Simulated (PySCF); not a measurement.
# Radial density of Rn (radon, neutral)

MN15, [Rn], closed-shell 1S. Computed with PySCF 2.14 in cc-pVTZ-PP with ECP60MDF, with scalar relativity through the core potential. This is the valence pseudo-density: the core potential removes the inner electrons and smooths the orbitals near the nucleus.

```json
{"r (bohr)": "0.00274", "4πr²ρ (e/bohr)": "1.481e-05"}
{"r (bohr)": "0.00461", "4πr²ρ (e/bohr)": "4.050e-05"}
{"r (bohr)": "0.00776", "4πr²ρ (e/bohr)": "0.0001046"}
{"r (bohr)": "0.0131", "4πr²ρ (e/bohr)": "0.0002355"}
{"r (bohr)": "0.0220", "4πr²ρ (e/bohr)": "0.0004196"}
{"r (bohr)": "0.0369", "4πr²ρ (e/bohr)": "0.0006114"}
{"r (bohr)": "0.0621", "4πr²ρ (e/bohr)": "0.0007272"}
{"r (bohr)": "0.104", "4πr²ρ (e/bohr)": "0.001961"}
{"r (bohr)": "0.176", "4πr²ρ (e/bohr)": "0.01727"}
{"r (bohr)": "0.296", "4πr²ρ (e/bohr)": "0.3261"}
{"r (bohr)": "0.497", "4πr²ρ (e/bohr)": "7.449"}
{"r (bohr)": "0.836", "4πr²ρ (e/bohr)": "25.08"}
{"r (bohr)": "1.41", "4πr²ρ (e/bohr)": "9.777"}
{"r (bohr)": "2.37", "4πr²ρ (e/bohr)": "3.904"}
{"r (bohr)": "3.98", "4πr²ρ (e/bohr)": "0.5722"}
{"r (bohr)": "6.69", "4πr²ρ (e/bohr)": "0.01079"}
```

Energies and moments cover only the electrons outside the core potential. Spin-orbit coupling, which splits the p, d and f shells strongly at this Z, is absent.

Run time: the PySCF run behind this needed 1.7 s (wall time) on one thread of Arm Neoverse V1. The host was shared with other jobs. Work shared with other runs, such as the integrals, isn't counted.
